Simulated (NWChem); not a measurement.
System meant: BNH₅F; SMILES of its parts BF.N

Input file for NWChem:

```
start job
memory heap 200 mb stack 900 mb global 1100 mb
geometry units angstroms noautoz
  B     -0.661513     0.290233     0.000026
  H     -1.303238     0.208950     1.028442
  H     -1.302441     0.208593    -1.028855
  F      0.333415     1.266501     0.000239
  N      0.234939    -1.151819     0.000668
  H      0.835722    -1.194527    -0.824179
  H     -0.370485    -1.973372     0.002656
  H      0.837775    -1.192082     0.824152
end
basis spherical
  * library def2-svp
end
dft
  xc b3lyp
  iterations 4
  mulliken
end
task dft energy
```

End of the output:

```
    Atom       Charge   Shell Charges
 -----------   ------   -------------------------------------------------------
    1 B    5     5.23   1.96  0.49  0.28  1.45  0.71  0.34
    2 H    1     1.09   0.67  0.39  0.03
    3 H    1     1.09   0.67  0.39  0.03
    4 F    9     9.10   1.98  0.99  0.73  3.23  2.17  0.01
    5 N    7     6.81   1.97  0.69  0.38  2.21  1.52  0.04
    6 H    1     0.90   0.59  0.19  0.11
    7 H    1     0.89   0.59  0.19  0.11
    8 H    1     0.90   0.59  0.19  0.11

 center of mass
 --------------
 x =   0.03635573 y =   0.21438098 z =   0.00000000

 moments of inertia (a.u.)
 ------------------
         211.837615058319           0.000010328979           0.000000000000
           0.000010328979          57.684655027810           0.000000000000
           0.000000000000           0.000000000000         244.511090069070

     Multipole analysis of the density
     ---------------------------------

     L   x y z        total         alpha         beta         nuclear
     -   - - -        -----         -----         ----         -------
     0   0 0 0     -0.000000    -13.000000    -13.000000     26.000000

     1   1 0 0      0.868151      0.434076      0.434076      0.000000
     1   0 1 0     -2.075255     -1.037628     -1.037628     -0.000000
     1   0 0 1     -0.000000     -0.000000     -0.000000      0.000000

     2   2 0 0    -15.203110    -22.802199    -22.802199     30.401289
     2   1 1 0     -1.088151      1.134929      1.134929     -3.358009
     2   1 0 1     -0.000000     -0.000000     -0.000000      0.000000
     2   0 2 0    -11.668546    -61.078675    -61.078675    110.488804
     2   0 1 1     -0.000000     -0.000000     -0.000000      0.000000
     2   0 0 2    -14.408840    -13.408667    -13.408667     12.408494

 ------------------------------------------------------------------------
 dft energy failed                                                                                  0
 ------------------------------------------------------------------------
 ------------------------------------------------------------------------
  current input line :
    21: task dft energy
 ------------------------------------------------------------------------
 ------------------------------------------------------------------------
 This type of error is most commonly associated with calculations not reaching convergence criteria
 ------------------------------------------------------------------------
 For more information see the NWChem manual at https://nwchemgit.github.io

0:dft energy failed:Received an Error in Communication
```

Question: What is wrong, and how is it mended?

Answer: Convergence was not reached. Cause: the SCF was allowed too few iterations. This input runs:
```
start job
memory heap 200 mb stack 900 mb global 1100 mb
geometry units angstroms noautoz
  B     -0.661513     0.290233     0.000026
  H     -1.303238     0.208950     1.028442
  H     -1.302441     0.208593    -1.028855
  F      0.333415     1.266501     0.000239
  N      0.234939    -1.151819     0.000668
  H      0.835722    -1.194527    -0.824179
  H     -0.370485    -1.973372     0.002656
  H      0.837775    -1.192082     0.824152
end
basis spherical
  * library def2-svp
end
dft
  xc b3lyp
  iterations 150
  mulliken
end
task dft energy
```
It converges to -182.38196 Ha (B3LYP/def2-SVP).
